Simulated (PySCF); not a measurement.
CClF, SMILES F[C]Cl (connectivity only; charge and spin as stated), neutral, multiplicity 1. Atoms are numbered in the order given.

```xyz
3

F      0.2869    -1.4577     0.0000
C     -0.6717    -0.5829     0.0000
Cl     0.0852     0.9775     0.0000
```
Charge 0, spin multiplicity 1.

Coordinates come from a ωB97X-D3(BJ)/def2-TZVP optimisation. The isomer is the one that the SMILES or the coordinates give; other isomers of the formula were not compared.

Level of theory: PBE/def2-TZVPD (PySCF).

Mulliken values depend strongly on the basis, most of all with diffuse functions as here. ESP charges are fitted to the potential on shells at 1.4 to 2.0 van der Waals radii. Atomic charges (e):

| atom | IAO | ESP fit | Mulliken | meta-Löwdin |
|---|---|---|---|---|
| F1 | -0.13 | ? | -0.01 | -0.11 |
| C2 | 0.05 | ? | 0.06 | 0.05 |
| Cl3 | 0.08 | ? | -0.05 | 0.06 |

Fill in the missing entries. (Estimate from the structure and the level; the computed values follow.)


- F1, ESP fit: 0.10
- C2, ESP fit: -0.18
- Cl3, ESP fit: 0.08
